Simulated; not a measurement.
Values are calculated unless marked as measured or tabulated.
All-electron atom: neutral titanium in [Ar] 3d2 4s2.

Code: a radial shooting solver on a logarithmic mesh with Libxc functionals. Model: scalar-relativistic Kohn-Sham, TASK exchange with Perdew-Wang LDA correlation, spin-polarised, spherical densities, finite nucleus; open shells are filled with parallel spins first; meta-GGA in the generalised Kohn-Sham scheme; Fermi nuclear charge, rms radius 3.5921 fm.

Energy parts (eV):
part                      energy
total                 -23222.364
kinetic                23406.203
electron-nucleus      -55198.114
Hartree                 9705.692
exchange-correlation   -1136.145

Orbitals (lengths in bohr, moments of r in powers of bohr; r(max) is where P^2 peaks; r(90%) holds 90 % of the orbital's charge):
\begin{tabular}{lrrrrrr}
orbital & occ. & eigenvalue (eV) & r(max) & <r> & r(90%) & <1/r> \\ \hline
1s up & 1 & -4891.103 & 0.04557 & 0.06972 & 0.125 & 21.77 \\
1s down & 1 & -4891.135 & 0.04557 & 0.06973 & 0.125 & 21.77 \\
2s up & 1 & -546.6319 & 0.2690 & 0.3250 & 0.505 & 4.558 \\
2s down & 1 & -545.7204 & 0.2689 & 0.3245 & 0.504 & 4.565 \\
2p up & 3 & -452.0539 & 0.2195 & 0.2899 & 0.477 & 4.451 \\
2p down & 3 & -451.4008 & 0.2194 & 0.2894 & 0.476 & 4.457 \\
3s up & 1 & -67.2375 & 0.8724 & 1.014 & 1.52 & 1.388 \\
3s down & 1 & -64.5646 & 0.8726 & 1.012 & 1.52 & 1.387 \\
3p up & 3 & -42.2572 & 0.9051 & 1.091 & 1.68 & 1.257 \\
3p down & 3 & -39.5591 & 0.9054 & 1.085 & 1.66 & 1.261 \\
3d up & 2 & -5.0506 & 0.9823 & 1.550 & 2.75 & 0.8877 \\
4s up & 1 & -5.4115 & 2.906 & 3.411 & 5.09 & 0.3819 \\
4s down & 1 & -4.1804 & 3.283 & 3.909 & 5.83 & 0.3214 \\
\end{tabular}

The highest occupied level is 4s down at -4.180 eV. The electron density at the nucleus is 8534 e/bohr^3 (large components only). The density falls to 0.001 e/bohr^3 at r = 4.93 bohr. Spin moment in Bohr magnetons: 2. For comparison, the ionisation energy in NIST's Atomic Spectra Database is 6.828 eV (measured). In exact Kohn-Sham theory the highest level is minus the ionisation energy, but local and semilocal functionals leave it too shallow, through self-interaction and a potential that decays too fast; potentials with the right tail come closer.

Empty levels of this run are not shown, since the potential may be unsettled where no density lies.

Cost: the run behind this needed 0.25 s of wall time on one thread (processor not recorded).
